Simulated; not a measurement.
Species: Am2+. Configuration: [Rn] 5f7 (the NIST ground configuration). Calculated with a radial shooting solver on a logarithmic mesh with Libxc functionals: Dirac Kohn-Sham, PBE, spin-unpolarised, spherical densities, point nucleus; open shells are shared between the two j in proportion to 2j + 1; speed of light set to 1370.36 atomic units (10 times the physical value, a model run).

Unscreened Slater integrals over Kohn-Sham orbitals (hartree). Large and small components are both included.

integral           value
F0(5f7/2,5f7/2)  0.76239
F2(5f7/2,5f7/2)  0.37686
F4(5f7/2,5f7/2)  0.24527
F6(5f7/2,5f7/2)  0.17978
F0(5f7/2,5f5/2)  0.76250
F2(5f7/2,5f5/2)  0.37691
F4(5f7/2,5f5/2)  0.24531
G2(5f7/2,5f5/2)  0.37691
G4(5f7/2,5f5/2)  0.24531
G6(5f7/2,5f5/2)  0.17981
F0(5f7/2,6p3/2)  0.56679
F2(5f7/2,6p3/2)  0.23610
G2(5f7/2,6p3/2)  0.14166
G4(5f7/2,6p3/2)  0.10612
F0(5f7/2,6p1/2)  0.56728
G4(5f7/2,6p1/2)  0.10641
F0(5f5/2,5f5/2)  0.76260
F2(5f5/2,5f5/2)  0.37697
F4(5f5/2,5f5/2)  0.24535
F0(5f5/2,6p3/2)  0.56682
F2(5f5/2,6p3/2)  0.23607
G2(5f5/2,6p3/2)  0.14160
G4(5f5/2,6p3/2)  0.10608
F0(5f5/2,6p1/2)  0.56732
G2(5f5/2,6p1/2)  0.14201
F0(6p3/2,6p3/2)  0.49119
F2(6p3/2,6p3/2)  0.26926
F0(6p3/2,6p1/2)  0.49147
G2(6p3/2,6p1/2)  0.26941
F0(6p1/2,6p1/2)  0.49175

Time and hardware: the run behind this needed 0.23 s (wall time) on one thread (processor not recorded).
